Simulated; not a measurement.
The same path of BH4NO + H3N (11 atoms, charge 0, multiplicity 1) was run 3 times with different band settings. Lost on the way: B1–H2, N8–H11. Made: B1–N8, H2–H11.

Method: RKS r2SCAN-D4/def2-SVP.

Relaxed end points:

```xyz
11
Properties=species:S:1:pos:R:3
B -0.162 -0.436 -0.227
H -0.154 -1.019 0.837
O 0.999 -0.034 -0.843
H 1.781 -0.282 -0.340
N -1.385 -0.180 -0.869
H -2.276 -0.475 -0.496
H -1.435 0.269 -1.776
N -0.140 2.376 1.221
H -0.964 2.069 0.699
H 0.636 2.174 0.589
H -0.048 1.692 1.974
```

```xyz
11
Properties=species:S:1:pos:R:3
B 0.014 0.588 -0.585
H -0.656 0.169 3.275
O 1.277 0.136 -0.925
H 1.258 -0.622 -1.517
N -1.173 -0.006 -1.112
H -1.172 -0.847 -1.672
H -2.098 0.259 -0.803
N -0.042 1.681 0.327
H -0.887 2.178 0.565
H 0.806 2.151 0.615
H -0.475 0.470 2.599
```

Common settings: movable images 7; climbing image yes; optimiser quadratic models (default); start path through a guess of the saddle point; iteration limit 60; end points relaxed.

| run | spring | force threshold |
| --- | --- | --- |
| 1 | 5.0 eV/Å² | 0.05 eV/Å |
| 2 | 0.1 eV/Å² | 0.05 eV/Å |
| 3 | 5.0 eV/Å² | 0.5 eV/Å |

Question: What does each run give, and how far can it be trusted?

Answer: Run 1: converged after 31 iterations, highest image 1.565 eV above the first end. Beside the main top the profile has a ripple of under 15 meV (maxima at images 2, 4), which may be a very shallow well or noise. Neighbouring images differ by up to 1.6 eV, so the band resolves the path poorly. A vibrational analysis at the climbing image gives 2 clearly imaginary modes (1372i, 136i cm⁻¹): a point of higher order, so a lower path passes nearby.
Run 2: converged after 58 iterations, highest image 1.545 eV above the first end. The profile has 2 maxima (images 2, 4) with wells between them (image 3): this band takes more than one step, which may be the mechanism or a detour left from its start path. Neighbouring images differ by up to 1.7 eV, so the band resolves the path poorly. The order of the stationary point at the top wasn't checked.
Run 3: converged after 18 iterations, highest image 1.594 eV above the first end. The threshold of 0.5 eV/Å is loose, so the images may lie well off the minimum-energy path. The profile has 2 maxima (images 2, 5) with wells between them (image 3): this band takes more than one step, which may be the mechanism or a detour left from its start path. Neighbouring images differ by up to 1.7 eV, so the band resolves the path poorly. The order of the stationary point at the top wasn't checked.
The orbitals stay closed-shell, which can raise the energy where a bond breaks towards radicals; this wasn't checked here.

Wall-clock times: r2SCAN-D4/def2-SVP relaxation (2 runs, 11 atoms), 15 to 21 s each; r2SCAN-D4/def2-SVP vibrational analysis, 50 s; r2SCAN-D4/def2-SVP path search (3 runs, 11 atoms), 2.6 to 5.2 min each. They ran on 2 threads of Intel Xeon Platinum 8581C (Emerald Rapids). Launch command: `dft run input.yaml --threads 2 --pin off --max-ram 3072MiB --backend cpu --events-out ev --progress --plain --runs-dir out`. Each time covers all that its run computed. The hosts were shared, so the times are rough. The program was a development build.
